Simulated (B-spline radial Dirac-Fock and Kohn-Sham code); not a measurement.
Elastic scattering of 7.07 keV positrons by the Np atom

Calculated with a B-spline atomic structure program, using relativistic (Dirac) partial waves in the static field of the Dirac-Fock atom, without polarisation or absorption potentials.

Input file task.json (cfg lists n, l and occupation; rrms is the nuclear radius in fm):

```json
{"items": [{
  "Z": 93,
  "q": 0,
  "cfg": [[1, 0, 2], [2, 0, 2], [2, 1, 6], [3, 0, 2], [3, 1, 6], [3, 2, 10], [4, 0, 2], [4, 1, 6], [4, 2, 10], [4, 3, 14], [5, 0, 2], [5, 1, 6], [5, 2, 10], [5, 3, 4], [6, 0, 2], [6, 1, 6], [6, 2, 1], [7, 0, 2]],
  "A": 237,
  "rrms": 5.7436,
  "do": "elastic",
  "energies": [[7070.0, 1]],
  "theta": [0, 1, 2, 3, 5, 7, 10, 15, 20, 25, 30, 40, 50, 60, 70, 80, 90, 100, 110, 120, 130, 140, 150, 160, 170, 180]
}]}
```

Command: `python xray2_run.py task.json out`

| θ (°) | dσ/dΩ (a₀²/sr) |
| --- | --- |
| 0 | 713 |
| 1 | 518 |
| 2 | 255 |
| 3 | 124 |
| 5 | 37.7 |
| 7 | 14.7 |
| 10 | 5.09 |
| 15 | 1.53 |
| 20 | 0.659 |
| 25 | 0.338 |
| 30 | 0.193 |
| 40 | 0.0806 |
| 50 | 0.0415 |
| 60 | 0.0244 |
| 70 | 0.0157 |
| 80 | 0.0109 |
| 90 | 0.00793 |
| 100 | 0.00606 |
| 110 | 0.00482 |
| 120 | 0.00398 |
| 130 | 0.00340 |
| 140 | 0.00300 |
| 150 | 0.00272 |
| 160 | 0.00254 |
| 170 | 0.00244 |
| 180 | 0.00241 |

The total elastic cross section is 5.31 a₀², the first transport cross section 0.148 a₀² and the second, weighted with (3/2) sin²θ, 0.306 a₀². The mean deflection is ⟨1 − cos θ⟩ = 0.0278, and 0.52 % of the collisions scatter beyond 90°.
